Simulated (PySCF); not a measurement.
The same groups moved round the core (norbornane formyl+boryl). All species are isolated molecules in the gas phase. One relaxed conformer stands for each flexible species; it need not be the lowest. Strings in code marks are SMILES.

Computed with B3LYP-D3(BJ)/def2-TZVP // PBE0-D4/def2-SVP in PySCF 2.14.0. All candidates: neutral, multiplicity 1. B3LYP has the VWN-RPA correlation part, as in Gaussian. Excitations are Tamm–Dancoff values on a coarser integration grid. The basis has no diffuse functions, so Rydberg states are missing or too high.

| Item | Value |
|---|---|
| S1 excitation (TDA) | 4.35 eV |
| HOMO | -7.17 eV |
| LUMO | -1.60 eV |

### Question
Name which member has these values.
A) `B[C@@H]1C[C@H]2C[C@@H]1[C@H](C=O)C2`
B) `B[C@@H]1C[C@H]2C[C@@H]1C[C@@H]2C=O`
C) `B[C@@H]1C[C@H]2CC[C@@H]1[C@H]2C=O`
D) `B[C@@H]1[C@H]2CC[C@]1(C=O)CC2`

### Answer
B, `B[C@@H]1C[C@H]2C[C@@H]1C[C@@H]2C=O`. The others give `B[C@@H]1[C@H]2CC[C@]1(C=O)CC2`: 4.20 eV, -7.05 eV, -1.81 eV; `B[C@@H]1C[C@H]2CC[C@@H]1[C@H]2C=O`: 4.37 eV, -7.46 eV, -1.49 eV; `B[C@@H]1C[C@H]2C[C@@H]1[C@H](C=O)C2`: 4.23 eV, -7.15 eV, -1.79 eV
